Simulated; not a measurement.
All-electron atom: Ag I in [Kr] 4d10 5d1 (not the ground configuration).

Calculated with a radial shooting solver on a logarithmic mesh with Libxc functionals: scalar-relativistic Kohn-Sham, OLYP, spin-polarised, spherical densities, finite nucleus; open shells are filled with parallel spins first (spin-orbit coupling, left out, can overturn this in heavy ions); Fermi nuclear charge, rms radius 4.5454 fm.

Energy parts (Ry):
| part | energy |
|---|---|
| total | -10635.69409 |
| kinetic | 11048.91472 |
| electron-nucleus | -25691.15207 |
| Hartree | 4309.03640 |
| exchange-correlation | -302.49313 |

Orbitals (lengths in bohr, moments of r in powers of bohr):
| orbital | occ. | eigenvalue (Ry) | <r^2> |
|---|---|---|---|
| 1s up | 1 | -1861.840 | 0.001309 |
| 1s down | 1 | -1861.840 | 0.001309 |
| 2s up | 1 | -274.6846 | 0.02146 |
| 2s down | 1 | -274.6845 | 0.02146 |
| 2p up | 3 | -246.4725 | 0.01691 |
| 2p down | 3 | -246.4724 | 0.01691 |
| 3s up | 1 | -50.68874 | 0.1552 |
| 3s down | 1 | -50.68868 | 0.1552 |
| 3p up | 3 | -41.41862 | 0.1567 |
| 3p down | 3 | -41.41855 | 0.1567 |
| 3d up | 5 | -26.81401 | 0.1420 |
| 3d down | 5 | -26.81390 | 0.1420 |
| 4s up | 1 | -7.36771 | 0.9438 |
| 4s down | 1 | -7.36728 | 0.9438 |
| 4p up | 3 | -4.69000 | 1.149 |
| 4p down | 3 | -4.68958 | 1.149 |
| 4d up | 5 | -0.92141 | 2.330 |
| 4d down | 5 | -0.92108 | 2.341 |
| 5d up | 1 | -0.04984 | 117.7 |

The highest occupied level is 5d up at -0.678 eV. Spin moment in Bohr magnetons: 1. The spin density at the nucleus is -0.003369 e/bohr^3 (1s -0.000244, 2s -0.003414, 3s 0.000478, 4s -0.000189). Summed over all electrons, <r^2> = 152.6 bohr^2, which gives a Langevin (diamagnetic) susceptibility term of -121 x 10^-6 cm^3/mol.

Empty levels of this run are not shown, since the potential may be unsettled where no density lies.

The run behind this took 0.35 s of wall time on one thread (processor not recorded).
